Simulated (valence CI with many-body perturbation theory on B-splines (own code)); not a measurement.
Energy levels of Fr²³⁺

Computed by valence CI with perturbative core correlation (CI+MBPT): four valence electrons over a frozen Dirac-Fock core [Kr] 4d10 4f14, a basis of 11 s, 11 p, 10 d, 8 f, 5 g, 2 h functions for each j, with the one-electron correlation potential Σ1 (screened to all orders), the two-electron term Σ2, the three-electron term Σ3, Breit, model QED; selected single and double excitations, second order for the rest, scaled by the run's own slope (own B-spline code, finite nucleus).

No measured spectrum was set against this ion. As an estimate, levels hold to about 250 cm⁻¹ or 0.2 % of their energy and the worst to 1 %, as in measured heavy ions of charge 2 to 7. The list stops below the first excitations out of the core.

Levels 1 to 6 of 6, with energies above the lowest level, (5s^2 5p1/2^2) J=0. "Leading %" is the weight of the configuration and term that name the level; weights of strongly mixed levels are sums over their largest components and can fall short. In the jj column 3d3/2^4 stands for four electrons in 3d with j = 3/2. Lifetimes count E1, E2, E3, M1 and M2 decay at the calculated energies, and are blank where another channel may lead or the interval is too uncertain; long ones can be off by a factor of two.

| No. | Configuration | Term | J | E (eV) | Leading % | Second component | Leading jj | Lifetime |
| --- | --- | --- | --- | --- | --- | --- | --- | --- |
| 1 | 5s2 5p2 | 3P | 0 | 0.000 | 70 | 29 % 5s2 5p2 1S | 5s^2 5p1/2^2 (99 %) |  |
| 2 | 5s2 5p2 | 3P | 1 | 43.688 | 99 |  | 5s^2 5p1/2 5p3/2 (99 %) | 1.86 μs |
| 3 | 5s2 5p2 | 1D | 2 | 45.998 | 63 | 37 % 5s2 5p2 3P | 5s^2 5p1/2 5p3/2 (99 %) | 24.6 μs |
| 4 | 5s2 5p2 | 3P | 2 | 91.506 | 63 | 36 % 5s2 5p2 1D | 5s^2 5p3/2^2 (99 %) | 970 ns |
| 5 | 5s2 5p2 | 1S | 0 | 96.553 | 70 | 29 % 5s2 5p2 3P | 5s^2 5p3/2^2 (99 %) | 745 ns |
| 6 | 5s 5p3 | 3P° | 2 | 99.108 | 44 | 33 % 5s 5p3 5S° | 5s 5p1/2^2 5p3/2 (96 %) | 86.3 ps |

The ionisation energy to 5s2 5p 2P°_1/2 of the next ion comes out as 674.92 eV (NIST: 690 ± 30 eV (theoretical)). All 6 levels together are meant to be complete up to 103.986 eV.

Cost: the run behind this needed 1.9 min of wall time on one thread of Arm Neoverse V1. The host was shared, so the time is rough.
